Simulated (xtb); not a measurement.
C3H9FSi, SMILES CC[Si@H](C)F. All values are semi-empirical tight-binding results from xtb (GFN2-xTB unless named), good for trends rather than for accurate numbers. The structure is a stationary point at GFN2-xTB. The structure was generated by enumeration; whether it is a known compound was not checked. Other conformers were not sampled.

Optimised geometry:

```xyz
14

C      1.7872    -1.5372    -0.0304
C      1.0932    -0.3890    -0.7578
Si    -0.2087     0.5062     0.2964
C     -1.6690    -0.6111     0.7483
F     -0.7940     1.7101    -0.6212
H      2.5338    -2.0052    -0.6698
H      1.0684    -2.2985     0.2634
H      2.2860    -1.1781     0.8667
H      1.8479     0.3288    -1.0855
H      0.6290    -0.7768    -1.6674
H      0.3624     1.1987     1.4471
H     -1.3672    -1.4186     1.4081
H     -2.4461    -0.0466     1.2554
H     -2.1150    -1.0574    -0.1371
```
Charge 0, spin multiplicity 1.

| Property | Result |
|---|---|
| orbital gap | 6.31 eV |
| dipole moment | 2.08 D |
| zero-point energy | 70.7 kcal/mol |
| G − E(el) at 298.15 K (modified RRHO) | 50.4 kcal/mol |
| static polarisability (D4 model) | 68.7 bohr³ |
| solvation energy, GFN2-xTB/ALPB(water) | -0.8 kcal/mol |
| solvation energy, GFN2-xTB/ALPB(dmf) | -4.2 kcal/mol |

Computed atomic charges and the Wiberg bond orders between heavy atoms:
charges (e) C1 -0.10, C2 -0.15, Si3 0.55, C4 -0.20, F5 -0.29, H6 0.03, H7 0.03, H8 0.02, H9 0.03, H10 0.03, H11 -0.07, H12 0.03, H13 0.04, H14 0.05. Bond orders C1–C2 1.03, C2–Si3 0.89, Si3–C4 0.91, Si3–F5 1.06.
